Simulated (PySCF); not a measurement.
Compound: 2,2,2-trifluoroethyl acetate, C4H5F3O2.
SMILES with atom numbers: `[CH3:1][C:2](=[O:3])[O:4][CH2:5][C:6]([F:7])([F:8])[F:9]` (hydrogens: H10, H11, H12 on C1; H13, H14 on C5)

The same species was optimised twice, with GFN2-xTB and with PBE0-D3(BJ)/def2-SVP (PySCF), and the same property calculations (PySCF, gas phase) were run on both structures.

| coordinate | GFN2-xTB | PBE0-D3(BJ)/def2-SVP | change |
| --- | --- | --- | --- |
| C5–C6 (Å) | 1.529 | 1.513 | -0.016 |
| C6–F8 (Å) | 1.340 | 1.334 | -0.006 |
| C6–F7 (Å) | 1.337 | 1.333 | -0.004 |
| O4–C5 (Å) | 1.409 | 1.405 | -0.004 |
| C2–O4 (Å) | 1.360 | 1.357 | -0.003 |
| C6–F9 (Å) | 1.335 | 1.333 | -0.002 |
| C2=O3 (Å) | 1.197 | 1.198 | +0.001 |
| C1–C2 (Å) | 1.496 | 1.495 | -0.001 |
| F7–C6–F8 (°) | 106.8 | 108.0 | +1.2 |
| C5–C6–F8 (°) | 110.9 | 109.7 | -1.2 |
| C5–C6–F9 (°) | 112.3 | 111.2 | -1.1 |
| F8–C6–F9 (°) | 107.3 | 108.3 | +1.0 |
| F7–C6–F9 (°) | 107.0 | 107.6 | +0.6 |
| C1–C2–O3 (°) | 126.8 | 126.3 | -0.5 |
| O3–C2–O4 (°) | 122.9 | 123.3 | +0.4 |
| C5–C6–F7 (°) | 112.3 | 111.9 | -0.4 |
| C1–C2–O4–C5 (°) | 176 | 174 | -2 |
| C2–O4–C5–C6 (°) | -106 | -104 | +2 |
| O4–C5–C6–F7 (°) | -66 | -62 | +4 |

Rotational constants: A = 3386, B = 944.6, C = 890.1 MHz (GFN2-xTB) against A = 3371, B = 969.0, C = 911.5 MHz (PBE0-D3(BJ)/def2-SVP). Point groups within 0.08 Å: C1 and C1.

On the GFN2-xTB structure: lowest singlet, TDDFT (eV) 6.06 [wB97X-D/def2-SVPD]; lowest triplet, Tamm–Dancoff (eV) 5.59 [wB97X-D/def2-SVPD]; isotropic polarisability (au) 58.1 [wB97X-D/def2-SVPD]; HOMO (eV) -10.62 [wB97X-D/def2-SVPD]; LUMO (eV) 1.58 [wB97X-D/def2-SVPD]; dipole (D) 2.55 [wB97X-D/def2-SVPD]; HOMO (eV) -8.57 [PBE0/pcSseg-1]; LUMO (eV) -0.11 [PBE0/pcSseg-1]; dipole (D) 2.41 [PBE0/pcSseg-1]; GIAO shielding of C1 (ppm) 164.8 [PBE0/pcSseg-1]; GIAO shielding of C2 (ppm) 11.5 [PBE0/pcSseg-1]; GIAO shielding of O3 (ppm) -96.4 [PBE0/pcSseg-1]; GIAO shielding of O4 (ppm) 139.1 [PBE0/pcSseg-1]; GIAO shielding of C5 (ppm) 124.2 [PBE0/pcSseg-1]; GIAO shielding of C6 (ppm) 54.9 [PBE0/pcSseg-1]; GIAO shielding of F7/F8/F9 (mean) (ppm) 261.0 [PBE0/pcSseg-1].

Q: What do these properties become on the PBE0-D3(BJ)/def2-SVP structure?

A: 
```tsv
property	level	on GFN2-xTB	on PBE0-D3(BJ)/def2-SVP	change
lowest singlet, TDDFT (eV)	wB97X-D/def2-SVPD	6.06	6.05	-0.01
lowest triplet, Tamm–Dancoff (eV)	wB97X-D/def2-SVPD	5.59	5.55	-0.04
isotropic polarisability (au)	wB97X-D/def2-SVPD	58.1	58.1	0.0
HOMO (eV)	wB97X-D/def2-SVPD	-10.62	-10.58	+0.04
LUMO (eV)	wB97X-D/def2-SVPD	1.58	1.61	+0.03
dipole (D)	wB97X-D/def2-SVPD	2.55	2.45	-0.10
energy, GFN2-xTB geometry as zero (kcal/mol)	wB97X-D/def2-SVPD	0.0	-0.5	-0.5
HOMO (eV)	PBE0/pcSseg-1	-8.57	-8.53	+0.04
LUMO (eV)	PBE0/pcSseg-1	-0.11	-0.08	+0.03
dipole (D)	PBE0/pcSseg-1	2.41	2.31	-0.10
energy, GFN2-xTB geometry as zero (kcal/mol)	PBE0/pcSseg-1	0.0	-0.4	-0.4
GIAO shielding of C1 (ppm)	PBE0/pcSseg-1	164.8	162.9	-1.9
GIAO shielding of C2 (ppm)	PBE0/pcSseg-1	11.5	11.2	-0.3
GIAO shielding of O3 (ppm)	PBE0/pcSseg-1	-96.4	-107.6	-11.2
GIAO shielding of O4 (ppm)	PBE0/pcSseg-1	139.1	147.5	+8.4
GIAO shielding of C5 (ppm)	PBE0/pcSseg-1	124.2	124.6	+0.4
GIAO shielding of C6 (ppm)	PBE0/pcSseg-1	54.9	56.5	+1.6
GIAO shielding of F7/F8/F9 (mean) (ppm)	PBE0/pcSseg-1	261.0	266.4	+5.4
```

The heavy atoms differ by 0.051 Å rms after alignment. Among the bonds compared C5–C6 changes most (-0.016 Å). Changes are differences of the printed values. Neither structure is proved a minimum here.

The values belong to the conformer `[CH3:1][C:2](=[O:3])[O:4][CH2:5][C:6]([F:7])([F:8])[F:9]`: C1–C2–O4–C5 174°, C2–O4–C5–C6 -104°, O4–C5–C6–F7 -62°.

wB97X-D is run here without its empirical dispersion term; that term would change no orbital, density or response property at a fixed geometry.

Wall-clock times with 14 atoms in the input: PBE0/pcSseg-1 NMR shielding (2 runs), 21 to 27 s each; TDDFT wB97X-D/def2-SVPD (2 runs), 93 s to 2.9 min each; PBE0-D3(BJ)/def2-SVP geometry optimisation, 2.3 min. They ran on one thread (processor not recorded). The times give a sense of scale, and aren't a controlled comparison.
